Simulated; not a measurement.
Reaction (isomerisation): `C=N[SiH2]O[SiH3]` → `C=N[SiH2][SiH2]O`

Calculated with an electronic-structure code (gas phase, PBE0-D4/def2-TZVP geometries, no zero-point term in ΔE). CBS: MP2 limit from def2 TZ/QZ plus the TZ coupled-cluster correction, frozen cores. DFT in def2-TZVPP. HSE06 is defined as in plane-wave codes. Each species was taken in one conformer, which may not be the lowest.

```tsv
level	ΔE (kJ/mol)	difference from CCSD(T)/CBS
PBE0-D4	111.1	-19.4
r2SCANh-D4	124.4	-6.1
HSE06-D4	110.9	-19.6
BHLYP-D4	142.4	11.9
B2PLYP	134.4	3.9
PBE	100.6	-29.9
revPBE	100.6	-29.9
HSE06	111.5	-19.0
BHLYP	144.0	13.5
CAM-B3LYP	137.2	6.7
LC-ωPBE	121.4	-9.1
CCSD(T)/def2-SVP	126.2	-4.3
CCSD(T)/def2-TZVPP	131.0	0.5
MP2/def2-QZVPP	137.7	7.2
SCS-MP2/def2-QZVPP	142.8	12.3
MP2/CBS(def2)	136.5	6.0
CCSD(T)/CBS	130.5	0
```

Task: What do rigid-rotor, harmonic-oscillator terms from PBE0-D4/def2-TZVP frequencies (298.15 K, 1 bar) make of the CCSD(T)/CBS value? (An estimate is asked.)

Result: the program gave: ΔZPE = +3.3 kJ/mol, ΔH = +133.7 kJ/mol, ΔS = -15 J/(mol·K), ΔG = +138.1 kJ/mol. Modes under 50 cm⁻¹ make the entropy rough.

Largest T1 diagnostic among the species: 0.013.

From BLYP to BHLYP (50 % exact exchange), in def2-TZVPP and without D4, ΔE moves by +21.6 kJ/mol. In def2-TZVPP, CCSD(T) changes the Hartree–Fock value by −31.2 kJ/mol (the triples alone add −4.7 kJ/mol) and MP2 changes it by −25.2 kJ/mol. At CCSD(T), def2-SVP lies −4.3 kJ/mol from the extrapolated value and def2-TZVPP +0.5 kJ/mol.

CCSD(T)/CBS has its own doubt, a few kJ/mol and more with outer-core shells, so smaller differences from it don't rank the levels.

Wall-clock times of runs on species here (12 atoms): LC-wPBE/def2-TZVPP single point (2 runs), 1.7 to 3.3 s each; PBE0-D4/def2-TZVPP single point (2 runs), 3.6 to 3.7 s each; CCSD(T)/def2-SVP single point (2 runs), 3.1 to 6 s each; MP2/def2-QZVPP single point (2 runs), 27 to 30 s each; PBE0-D4/def2-TZVP relaxation (2 runs), 84 s to 3.2 min each; CCSD(T)/def2-TZVPP single point (2 runs), 3.3 to 3.6 min each. They ran on 4 threads of Arm Neoverse V1 (where recorded). Some hosts were shared, and the program was a development build.
